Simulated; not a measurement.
Results of a calculation; reference values are marked as such.
Species: Fm3+. Configuration: [Rn] 5f11 (the NIST ground configuration). Code: a radial shooting solver on a logarithmic mesh with Libxc functionals. Model: scalar-relativistic Kohn-Sham, SCAN, spin-polarised, spherical densities, finite nucleus; open shells are filled with parallel spins first (spin-orbit coupling, left out, can overturn this in heavy ions); meta-GGA in the generalised Kohn-Sham scheme; Fermi nuclear charge, rms radius 5.89 fm (estimated from 0.836 A^(1/3) + 0.57 fm).

Local quantities along the radius. ELF = 1/(1 + alpha^2) is the electron localisation function; alpha = (tau - tau_W)/tau_unif compares the Pauli kinetic energy density with that of the uniform gas (summed over spins). tau is taken from the large components.

```
   r/bohr * ELF (the largest magnitude, 1, reaches the edge; | marks zero)
0.0007774 |                                                      *
0.0008979 |                                                      *
 0.001037 |                                                      *
 0.001207 |                                                      *
 0.001394 |                                                      *
  0.00161 |                                                      *
 0.001859 |                                                      *
 0.002165 |                                                      *
   0.0025 |                                                      *
 0.002887 |                                                      *
 0.003334 |                                                      *
 0.003882 |                                                      *
 0.004483 |                                                      *
 0.005177 |                                                     *
 0.005979 |                                                    *
  0.00696 |                                                   *
 0.008039 |                                                *
 0.009284 |                                           *
  0.01072 |                                    *
  0.01248 |                          *
  0.01441 |                    *
  0.01665 |                 *
  0.01923 |                   *
  0.02238 |                        *
  0.02585 |                                *
  0.02985 |                                     *
  0.03448 |                                        *
  0.04014 |                                       *
  0.04635 |                                  *
  0.05353 |                          *
  0.06182 |                   *
  0.07197 |                   *
  0.08312 |                          *
  0.09599 |                                  *
   0.1109 |                                      *
   0.1291 |                                  *
    0.149 |                        *
   0.1721 |                 *
   0.1988 |                    *
   0.2314 |                               *
   0.2673 |                                      *
   0.3087 |                                     *
   0.3565 |                             *
    0.415 |                 *
   0.4793 |                 *
   0.5535 |                           *
   0.6392 |                                  *
   0.7442 |                                 *
   0.8594 |                           *
   0.9925 |                       *
    1.146 |                        *
    1.334 |                           *
    1.541 |                             *
     1.78 |                           *
    2.055 |                     *
    2.393 |           *
    2.763 |   *
    3.192 |*
    3.686 *
    4.291 *
    4.955 *
```

On this mesh the ELF has minima near r = 0.017, 0.062, 0.17, 0.48, 0.99 bohr, which separate the shells, and maxima near 0.034 (0.75), 0.11 (0.70), 0.27 (0.70), 0.64 (0.64), 1.5 (0.54).

Self-consistent cycle (total energy in hartree, residual of the potential): 1: -34660.07385, 3e+01; 2: -34689.88989, 1e+01; 3: -34695.92080, 2e+00; 4: -34695.82132, 1e+00; 5: -34696.14553, 2e-01; 6: -34696.19889, 2e-02; 7: -34696.20377, 5e-03; 8: -34696.20487, 6e-04; 9: -34696.20479, 9e-05; 10: -34696.20478, 7e-05; 11: -34696.20478, 2e-05; 12: -34696.20478, 9e-07.

Timing: the calculation behind this took 0.41 s (wall time) on one thread of Arm Neoverse N1. The host was shared with other jobs, which can slow a run.
